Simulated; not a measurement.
Input (RI-MP2/cc-pVQZ):
A basis named .json is the Basis Set Exchange file of that set.

Input:
```yaml
crystal:
  periodic: [false, false, false]
  atoms:
    - {symbol: C, position_ang: [-2.79245400, -0.29001883, -0.32287993]}
    - {symbol: C, position_ang: [-1.38119391, -0.60926901, -0.80832797]}
    - {symbol: C, position_ang: [-0.30097050, 0.03479245, 0.05717139]}
    - {symbol: C, position_ang: [1.10983467, -0.28939626, -0.43514003]}
    - {symbol: C, position_ang: [2.22176687, 0.32360315, 0.38618814]}
    - {symbol: O, position_ang: [2.13753294, 1.00869953, 1.34258357]}
    - {symbol: H, position_ang: [-2.94550082, -0.64485228, 0.69884525]}
    - {symbol: H, position_ang: [-3.54649748, -0.76046163, -0.95608220]}
    - {symbol: H, position_ang: [-2.97530945, 0.78690916, -0.32939627]}
    - {symbol: H, position_ang: [-1.23503897, -1.69427521, -0.82253240]}
    - {symbol: H, position_ang: [-1.26463979, -0.27249508, -1.84360569]}
    - {symbol: H, position_ang: [-0.40490248, -0.29977297, 1.09259949]}
    - {symbol: H, position_ang: [-0.43445283, 1.11958303, 0.07326712]}
    - {symbol: H, position_ang: [1.29679713, -1.36767200, -0.45058902]}
    - {symbol: H, position_ang: [1.26738236, 0.04517173, -1.46524450]}
basis:
  gaussian:
    orbitals: cc-pVQZ
    fitting: {mean_field: def2-universal-jkfit, correlation: cc-pVQZ-RIFIT.json}
magnetization: {spin_polarized: true, initial_magnetization: 1}
correlation: {method: mp2, electrons: outside_noble_gas}
```

Output:

```
Functional definition: HF
integrals: 1.56 GiB planned
614 factors; integrals over basis functions are off by at most 3.9e0 eV
1.33 GiB of device memory are held for the factors and their scratch space
mean field: 3.40 GiB planned
mean field evaluation 1: about -7328.5939 eV, gradient 3.2e1 eV
mean field evaluation 2: about -7332.5158 eV, gradient 1.9e1 eV
mean field evaluation 4: about -7333.9531 eV, gradient 1.8e0 eV
mean field evaluation 8: about -7333.9834 eV, gradient 4.4e-5 eV
mean field -7333.98344514 eV, -269.5189204565 hartree, gradient 1.9e-6 eV, S^2 0.763247; 0 other end points of the search recorded, 0 dependent functions left out
6 core orbitals not correlated
1287 factors; their error is unknown
reference -7333.98344514 eV, -269.5189204565 hartree; 18, 17 occupied and 576, 577 virtual orbitals, 1287 factors
second order -30.71671902 eV of doubles, -0.00000000 eV of singles
Total energy: -7364.70016416 eV, -270.6477390598 hartree
```

It need not be the lowest isomer of its formula.
